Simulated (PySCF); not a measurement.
**Substituent chemical shifts**

Parent skeleton `[CH3:1][N:2]1[CH2:3][CH2:4][CH:5]=[C:6]1[F:7]`; one hydrogen on atom 5 is replaced by X. Hydrogens on one atom are averaged.

[PySCF 2.14.0 with density-fitted response routines: shieldings: GIAO PBE0/pcSseg-1; GFN2-xTB structure; no relativistic terms; a single conformation; averaged over atoms made equivalent by symmetry, fast rotation or ring inversion; no solvent]

Shifts are taken against calculated references (same method and geometry level): TMS for ¹³C and ¹H; ¹⁵N against NH3; ¹⁹F against CFCl3.

Four derivatives gave (δ, ppm):
```tsv
compound	C1	N2	C3	C4	C5	C6	F7	H(C1)	H(C3)
1	33.2	87.9	52.0	28.7	89.8	171.8	-130.3	2.75	3.25
2	39.6	74.0	52.1	31.2	106.1	153.7	-162.4	2.40	2.92
3	36.9	79.8	52.7	29.8	91.5	165.0	-144.0	2.51	3.09
4	37.0	83.3	52.1	32.0	85.4	165.1	-146.8	2.52	3.05
```

Task: Their substituents are C2H5, CH=NMe, NMe2, SCH3. Which is which?

Result: 1: X = CH=NMe (C/N=C\C1=C(F)N(C)CC1); 2: X = NMe2 (CN(C)C1=C(F)N(C)CC1); 3: X = C2H5 (CCC1=C(F)N(C)CC1); 4: X = SCH3 (CSC1=C(F)N(C)CC1).

Unscaled 19F shifts against computed CFCl3 carry errors that often reach 10 to 50 ppm. Experimental scales use liquid or dissolved standards, which lie at an offset from isolated NH3 (liquid NH3: subtract about 20 ppm).

Timing: 4 timed runs behind this (PBE0/pcSseg-1 NMR shielding; inputs of 19 to 23 atoms) took 39 to 54 s of wall time each, on one thread of Arm Neoverse V1 or Arm Neoverse V2. The hosts were shared with other jobs, which can slow a run.
